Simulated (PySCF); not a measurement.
B3LYP has the VWN-RPA correlation part, as in Gaussian. 

All values below come from B3LYP-D3(BJ)/def2-TZVP in PySCF.

```python
import json, numpy as np
from pyscf import gto, dft
from fastk import lowrank_exchange
atoms = """
N     -2.411273    -0.337893    -0.158685
C     -1.087510    -0.155066    -0.073426
C      0.117682    -0.031862    -0.027317
Si     1.913628     0.156657     0.044867
H     -2.928682     0.354337    -0.679781
H     -2.879465    -0.637947     0.683455
H      2.606310    -0.895000    -0.736496
H      2.299799     1.477271    -0.504422
H      2.369511     0.069504     1.451805
"""
def scf(charge, spin, dm0=None):
    mol = gto.M(atom=atoms, basis='def2-tzvp', ecp={}, charge=charge, spin=spin, verbose=4, max_memory=4298)
    mf = dft.KS(mol, xc='b3lyp').density_fit(auxbasis="def2-universal-jkfit")
    mf.disp = 'd3bj'
    mf.grids.level = 3
    mf.conv_tol = 1e-8
    mf.max_cycle = 60
    mf.kernel(dm0)
    if not mf.converged:
        mf = mf.newton().run(mf.mo_coeff, mf.mo_occ).undo_soscf()
    return mf
mf = scf(0, 0)
lowrank_exchange(mf)  # same exchange matrices as the stock routine, built faster for response steps
e, occ = np.ravel(mf.mo_energy), np.ravel(mf.mo_occ)
ev = 27.211386245988
occupied, empty = np.sort(e[occ > 0]) * ev, np.sort(e[occ == 0]) * ev
print("highest occupied levels (eV):", np.round(occupied[-6:], 3))
print("lowest empty levels (eV):", np.round(empty[:6], 3))
res = dict(converged=bool(mf.converged), energy=mf.e_tot, dispersion=float(mf.get_dispersion()) if mf.do_disp() else 0.0, nlc=bool(mf.do_nlc()), nao=mf.mol.nao, cycles=mf.cycles,
           occupied=occupied[-8:].tolist(), empty=empty[:8].tolist(), dipole=mf.dip_moment().tolist(), s2=float(mf.spin_square()[0]),
           mulliken=mf.mulliken_pop(verbose=3)[1].tolist(), meta_lowdin=mf.mulliken_meta(verbose=3)[1].tolist())
mf.grids = dft.gen_grid.Grids(mf.mol).set(level=1).build()  # coarser grid for the response steps
for singlet, n in ((True, 6), (False, 3)):
    td = mf.TDA(); td.singlet = singlet; td.nstates = n; td.conv_tol = 1e-4; td.kernel(); td.analyze(verbose=3)
    res["singlets" if singlet else "triplets"] = dict(e=(td.e * ev).tolist(), converged=np.ravel(td.converged).tolist(), f=td.oscillator_strength().tolist() if singlet else None)
dm = mf.make_rdm1()
res["vertical"] = []
for charge, spin in [(1, 1)]:
    ion = scf(charge, spin, np.array([dm / 2, dm / 2]) if dm.ndim == 2 else dm.sum(0))
    res["vertical"].append(dict(charge=charge, spin=spin, energy=ion.e_tot, converged=bool(ion.converged), s2=float(ion.spin_square()[0]), homo=float(np.ravel(ion.mo_energy)[np.ravel(ion.mo_occ) > 0].max() * ev)))
json.dump(res, open("result.json", "w"))
```

Output (fastk is a local helper that only speeds up exchange builds; the second block of atomic charges is the meta-Löwdin one):

```
nuclear repulsion = 132.560712524458
number of shells = 66
number of NR pGTOs = 241
number of NR cGTOs = 160
basis = def2-tzvp
ecp = {}

******** <class 'pyscf.df.df_jk.DFRKS'> ********
method = DFRKS
initial guess = minao
damping factor = 0
level_shift factor = 0
DIIS = <class 'pyscf.scf.diis.CDIIS'>
diis_start_cycle = 1
diis_space = 8
diis_damp = 0
SCF conv_tol = 1e-08
SCF conv_tol_grad = None
SCF max_cycles = 60
direct_scf = False
XC library pyscf.dft.libxc version 7.1.2
    S. Lehtola, C. Steigemann, M. J. T. Oliveira, and M. A. L. Marques,  SoftwareX 7, 1–5 (2018)
XC functionals = b3lyp
    P. J. Stephens, F. J. Devlin, C. F. Chabalowski, and M. J. Frisch,  J. Phys. Chem. 98, 11623 (1994)
radial grids:
    Treutler-Ahlrichs [JCP 102, 346 (1995); DOI:10.1063/1.469408] (M4) radial grids

becke partition: Becke, JCP 88, 2547 (1988); DOI:10.1063/1.454033
grids dens level: 3
symmetrized grids: False
small_rho_cutoff = 0
Initial guess from minao.
tot grids = 110360
******** <class 'pyscf.df.df.DF'> ********
auxbasis = def2-universal-jkfit
Calc dispersion correction with DFTD3.
Parameters: xc=b3lyp, version=d3bj, atm=False
init E= -423.816165156429
  HOMO = -0.277697551525179  LUMO = -0.0593784699367344  gap/eV = 5.94076
cycle= 1 E= -423.439056336478  delta_E= 0.377  |g|= 0.489  |ddm|= 3.09
  HOMO = -0.162589179425581  LUMO = 0.00122886508180642  gap/eV = 4.45772
cycle= 2 E= -423.362638845765  delta_E= 0.0764  |g|= 0.702  |ddm|= 1.19
  HOMO = -0.225951309875953  LUMO = 0.00449244771352398  gap/eV = 6.27069
cycle= 3 E= -423.484350484096  delta_E= -0.122  |g|= 0.238  |ddm|= 0.814
  HOMO = -0.239516695424861  LUMO = -0.00202946162291769  gap/eV = 6.46236
cycle= 4 E= -423.498299393954  delta_E= -0.0139  |g|= 0.0362  |ddm|= 0.186
  HOMO = -0.234646658452561  LUMO = 0.00135362245254986  gap/eV = 6.42189
cycle= 5 E= -423.498640598528  delta_E= -0.000341  |g|= 0.0058  |ddm|= 0.0548
  HOMO = -0.23533114545598  LUMO = 0.000949779718094403  gap/eV = 6.42953
cycle= 6 E= -423.498649023305  delta_E= -8.42e-06  |g|= 0.00116  |ddm|= 0.0152
  HOMO = -0.235314304980349  LUMO = 0.000970361824477931  gap/eV = 6.42963
cycle= 7 E= -423.498649229889  delta_E= -2.07e-07  |g|= 0.000655  |ddm|= 0.00136
  HOMO = -0.23528334516044  LUMO = 0.00101362468586096  gap/eV = 6.42997
cycle= 8 E= -423.498649326288  delta_E= -9.64e-08  |g|= 0.000116  |ddm|= 0.000573
  HOMO = -0.235288479583026  LUMO = 0.0010021382899703  gap/eV = 6.42980
cycle= 9 E= -423.498649330737  delta_E= -4.45e-09  |g|= 2.32e-05  |ddm|= 0.000157
  HOMO = -0.235289278889461  LUMO = 0.00100349875647936  gap/eV = 6.42985
Extra cycle  E= -423.498649330831  delta_E= -9.37e-11  |g|= 2.04e-05  |ddm|= 6.26e-05
converged SCF energy = -423.498649330831
highest occupied levels (eV): [-10.756 -10.332  -9.555  -9.36   -7.601  -6.403]
lowest empty levels (eV): [0.027 0.217 0.744 1.114 1.778 2.023]
Calc dispersion correction with DFTD3.
Parameters: xc=b3lyp, version=d3bj, atm=False
Dipole moment(X, Y, Z, Debye): -2.82843,  0.44849,  0.42872
 ** Mulliken atomic charges  **
charge of    0N =     -0.45781
charge of    1C =      0.19976
charge of    2C =     -0.34415
charge of    3Si =      0.27321
charge of    4H =      0.25006
charge of    5H =      0.25006
charge of    6H =     -0.05707
charge of    7H =     -0.05701
charge of    8H =     -0.05705
 ** Mulliken atomic charges  **
charge of    0N =     -0.41746
charge of    1C =      0.07712
charge of    2C =     -0.40467
charge of    3Si =      0.53824
charge of    4H =      0.25918
charge of    5H =      0.25918
charge of    6H =     -0.10753
charge of    7H =     -0.10199
charge of    8H =     -0.10208
tot grids = 34256

******** <class 'pyscf.tdscf.rks.TDA'> for <class 'pyscf.df.df_jk.DFRKS'> ********
nstates = 6 singlet
deg_eia_thresh = 1.000e-03
wfnsym = None
conv_tol = 0.0001
eigh lindep = 1e-12
eigh level_shift = 0
eigh max_cycle = 100

Excitation energies (eV)
[4.95193894 5.5996062  6.06880755 6.59825411 6.7910197  6.9661196 ]

** Singlet excitation energies and oscillator strengths **
Excited State   1:      4.95194 eV    250.38 nm  f=0.0000
Excited State   2:      5.59961 eV    221.42 nm  f=0.0046
Excited State   3:      6.06881 eV    204.30 nm  f=0.0238
Excited State   4:      6.59825 eV    187.90 nm  f=0.0063
Excited State   5:      6.79102 eV    182.57 nm  f=0.0011
Excited State   6:      6.96612 eV    177.98 nm  f=0.0006

******** <class 'pyscf.tdscf.rks.TDA'> for <class 'pyscf.df.df_jk.DFRKS'> ********
nstates = 3 triplet
deg_eia_thresh = 1.000e-03
wfnsym = None
conv_tol = 0.0001
eigh lindep = 1e-12
eigh level_shift = 0
eigh max_cycle = 100

Excitation energies (eV)
[4.63129157 4.98094207 5.27539856]

** Triplet excitation energies and oscillator strengths **
Excited State   1:      4.63129 eV    267.71 nm  f=0.0000
Excited State   2:      4.98094 eV    248.92 nm  f=0.0000
Excited State   3:      5.27540 eV    235.02 nm  f=0.0000

nuclear repulsion = 132.560712524458
number of shells = 66
number of NR pGTOs = 241
number of NR cGTOs = 160
basis = def2-tzvp
ecp = {}

******** <class 'pyscf.df.df_jk.DFUKS'> ********
method = DFUKS
initial guess = minao
damping factor = 0
level_shift factor = 0
DIIS = <class 'pyscf.scf.diis.CDIIS'>
diis_start_cycle = 1
diis_space = 8
diis_damp = 0
SCF conv_tol = 1e-08
SCF conv_tol_grad = None
SCF max_cycles = 60
direct_scf = False
number electrons alpha = 19  beta = 18
XC library pyscf.dft.libxc version 7.1.2
    S. Lehtola, C. Steigemann, M. J. T. Oliveira, and M. A. L. Marques,  SoftwareX 7, 1–5 (2018)
XC functionals = b3lyp
    P. J. Stephens, F. J. Devlin, C. F. Chabalowski, and M. J. Frisch,  J. Phys. Chem. 98, 11623 (1994)
radial grids:
    Treutler-Ahlrichs [JCP 102, 346 (1995); DOI:10.1063/1.469408] (M4) radial grids

becke partition: Becke, JCP 88, 2547 (1988); DOI:10.1063/1.454033
grids dens level: 3
symmetrized grids: False
small_rho_cutoff = 0
tot grids = 110360
******** <class 'pyscf.df.df.DF'> ********
auxbasis = def2-universal-jkfit
Calc dispersion correction with DFTD3.
Parameters: xc=b3lyp, version=d3bj, atm=False
init E= -423.498649330831
  alpha nocc = 19  HOMO = -0.235288038379878  LUMO = 0.00100221452674466
  beta  nocc = 18  HOMO = -0.279317385507674  LUMO = -0.235288038379863

WARN: HOMO -0.235288038379878 >= LUMO -0.235288038379863

cycle= 1 E= -423.131510691008  delta_E= 0.367  |g|= 0.248  |ddm|= 0.501
  alpha nocc = 19  HOMO = -0.516941924384721  LUMO = -0.30099916806742
  beta  nocc = 18  HOMO = -0.5152042290403  LUMO = -0.485665675456582
  HOMO = -0.51520422904  LUMO = -0.485665675457  gap/eV = 0.80378
cycle= 2 E= -423.064242215951  delta_E= 0.0673  |g|= 0.401  |ddm|= 0.733
  alpha nocc = 19  HOMO = -0.510058257056085  LUMO = -0.229290853946281
  beta  nocc = 18  HOMO = -0.51771790579291  LUMO = -0.421388764973997
  HOMO = -0.510058257056  LUMO = -0.421388764974  gap/eV = 2.41282
cycle= 3 E= -423.174785025712  delta_E= -0.111  |g|= 0.0495  |ddm|= 0.376
  alpha nocc = 19  HOMO = -0.503335570302677  LUMO = -0.223940264712361
  beta  nocc = 18  HOMO = -0.505251880883354  LUMO = -0.411435801813681
  HOMO = -0.503335570303  LUMO = -0.411435801814  gap/eV = 2.50072
cycle= 4 E= -423.176718098146  delta_E= -0.00193  |g|= 0.0138  |ddm|= 0.11
  alpha nocc = 19  HOMO = -0.504935522439292  LUMO = -0.224830193224534
  beta  nocc = 18  HOMO = -0.505722128567282  LUMO = -0.408387575986353
  HOMO = -0.504935522439  LUMO = -0.408387575986  gap/eV = 2.62720
cycle= 5 E= -423.176812845661  delta_E= -9.47e-05  |g|= 0.0131  |ddm|= 0.0305
  alpha nocc = 19  HOMO = -0.504915750179892  LUMO = -0.224394534539194
  beta  nocc = 18  HOMO = -0.505368566549691  LUMO = -0.407975284664431
  HOMO = -0.50491575018  LUMO = -0.407975284664  gap/eV = 2.63788
cycle= 6 E= -423.1768867605  delta_E= -7.39e-05  |g|= 0.00578  |ddm|= 0.011
  alpha nocc = 19  HOMO = -0.505340615201927  LUMO = -0.224886988027038
  beta  nocc = 18  HOMO = -0.505866184698803  LUMO = -0.407875459013297
  HOMO = -0.505340615202  LUMO = -0.407875459013  gap/eV = 2.65216
cycle= 7 E= -423.17690968902  delta_E= -2.29e-05  |g|= 0.00195  |ddm|= 0.00713
  alpha nocc = 19  HOMO = -0.505304241227755  LUMO = -0.225183941162999
  beta  nocc = 18  HOMO = -0.505705259924843  LUMO = -0.40801363214851
  HOMO = -0.505304241228  LUMO = -0.408013632149  gap/eV = 2.64741
cycle= 8 E= -423.176914313012  delta_E= -4.62e-06  |g|= 0.000881  |ddm|= 0.00383
  alpha nocc = 19  HOMO = -0.505270972601326  LUMO = -0.225155198017205
  beta  nocc = 18  HOMO = -0.505675064710866  LUMO = -0.407998689516077
  HOMO = -0.505270972601  LUMO = -0.407998689516  gap/eV = 2.64691
cycle= 9 E= -423.176914963338  delta_E= -6.5e-07  |g|= 0.000479  |ddm|= 0.00111
  alpha nocc = 19  HOMO = -0.505224002437034  LUMO = -0.225155965578701
  beta  nocc = 18  HOMO = -0.505669902259819  LUMO = -0.407972021358894
  HOMO = -0.505224002437  LUMO = -0.407972021359  gap/eV = 2.64636
cycle= 10 E= -423.176915254269  delta_E= -2.91e-07  |g|= 0.000165  |ddm|= 0.000888
  alpha nocc = 19  HOMO = -0.505224012121915  LUMO = -0.225145455924864
  beta  nocc = 18  HOMO = -0.505671452640044  LUMO = -0.40797178459426
  HOMO = -0.505224012122  LUMO = -0.407971784594  gap/eV = 2.64637
cycle= 11 E= -423.176915298059  delta_E= -4.38e-08  |g|= 6.77e-05  |ddm|= 0.000406
  alpha nocc = 19  HOMO = -0.505233166560757  LUMO = -0.225161435924633
  beta  nocc = 18  HOMO = -0.505681450080499  LUMO = -0.407982593170672
  HOMO = -0.505233166561  LUMO = -0.407982593171  gap/eV = 2.64632
cycle= 12 E= -423.176915304959  delta_E= -6.9e-09  |g|= 3.53e-05  |ddm|= 0.000165
  alpha nocc = 19  HOMO = -0.505228149498946  LUMO = -0.225149416981541
  beta  nocc = 18  HOMO = -0.505676984467656  LUMO = -0.40797023197706
  HOMO = -0.505228149499  LUMO = -0.407970231977  gap/eV = 2.64652
Extra cycle  E= -423.17691530564  delta_E= -6.81e-10  |g|= 3.56e-05  |ddm|= 7.44e-05
converged SCF energy = -423.17691530564  <S^2> = 0.75833404  2S+1 = 2.0083167
```

Cost: about 100 core-seconds (a rough figure).
